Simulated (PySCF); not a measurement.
C4F5, doublet (typed; the unrestricted solution is spin-contaminated), geometry from GFN2-xTB. Base run: DF-HF/pcseg-1 run with PySCF.

Here is a job for PySCF.
```python
from pyscf import gto, scf

mol = gto.Mole()
mol.atom = '''
    F     2.564853    0.598062   -1.460759
    C     1.420830    0.475698   -0.855755
    C     0.819680   -0.515782   -0.238937
    F     1.398897   -1.744469   -0.129173
    C    -0.497094   -0.431618    0.384888
    F    -0.941407   -1.550402    0.965212
    C    -1.261903    0.664850    0.409497
    F    -2.450535    0.758715    0.966846
    F    -0.892816    1.809328   -0.141922
'''
mol.basis = 'pcseg-1'
mol.charge = 0
mol.spin = 1
mol.verbose = 4
mol.build()

mf = scf.UHF(mol)
mf = mf.density_fit(auxbasis='def2-universal-jkfit')
mf.kernel()
```

Each row names what was changed in the base input (with any setting that the change needs).

| change | ΔE vs base (kcal/mol) | <S^2> | SCF cycles | outcome |
|---|---|---|---|---|
| base | 0.000 | 0.901 | 17 | converged |
| charge = 0; multiplicity = 4 | 31.55 | 3.774 | 17 | converged |
| reference = restricted open-shell | 7.22 | 0.750 | 16 | converged |
| charge = 0; multiplicity = 6; reference = restricted open-shell | - | - | 50 | not converged |
| charge = 1; multiplicity = 3; reference = restricted open-shell | (withheld) | 2.000 | 19 | converged |
| charge = -1; multiplicity = 1 | -46.32 | 0.000 | 12 | converged |
| charge = 0; multiplicity = 6 | - | - | 50 | not converged |
| charge = 2; multiplicity = 2; reference = restricted open-shell | (withheld) | 0.750 | 14 | converged |
| charge = 1; multiplicity = 3 | 172.0 | 2.118 | 20 | converged |
| charge = 1; multiplicity = 1 | 240.1 | 0.000 | 13 | converged |
| charge = 2; multiplicity = 2 | 569.5 | 0.763 | 27 | converged |

Q: Some entries are withheld; supply them.

A: 
- charge = 1; multiplicity = 3; reference = restricted open-shell, ΔE vs base (kcal/mol): 180.4
- charge = 2; multiplicity = 2; reference = restricted open-shell, ΔE vs base (kcal/mol): 571.4

Open shells are given as the SCF converged; they aren't shown to be the lowest states, and a large step between rows can be another state.

All states are at the same geometry, so the differences are vertical. Another spin state of an ion may lie lower. Anions depend strongly on diffuse functions, and one that lies above the neutral species isn't bound at this level. A row whose <S^2> is well above S(S+1) is a mixture of spin states.
